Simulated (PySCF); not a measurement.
**Electron correlation in Np⁷⁹⁺ (neptunium, charge +79)**

[Ne] 3s2 3p2, high-spin 3P determinant. Calculation: PySCF 2.14, in an even-tempered Gaussian basis (16 s from 28 bohr⁻², ratio 2.5; 13 p from 37 bohr⁻², ratio 2.5; 4 d from 140 bohr⁻², ratio 2.7; 4 f from 210 bohr⁻², ratio 2.7); the spin-free X2C one-electron Hamiltonian (Gaussian nucleus). Frozen: 1s2; 12 electrons correlated; the 18 highest virtual orbitals of each spin left out.

```tsv
level	correlation energy (mhartree)
CCSD	-566.74
(T)	-0.21
CCSD(T)	-566.95
```

Diagnostics: T1 = 0.00012, D1 = 0.0005, largest double amplitude 0.018.

Spin-orbit coupling is strong in this species (close to jj coupling), so the high-spin LS determinant is a model state, not a physical level.

Cost of the coupled-cluster step: about 50 core-seconds, for 12 correlated electrons.

At this charge the one-electron X2C treatment keeps the bare 1/r₁₂, with no two-electron picture change or Breit term. The effect here is smaller than on the frozen 1s shell; and a scalar Hamiltonian misses the large spin-orbit splitting of the p shells.

Spin-orbit coupling is strong in this species, so the high-spin LS determinant is a model state.
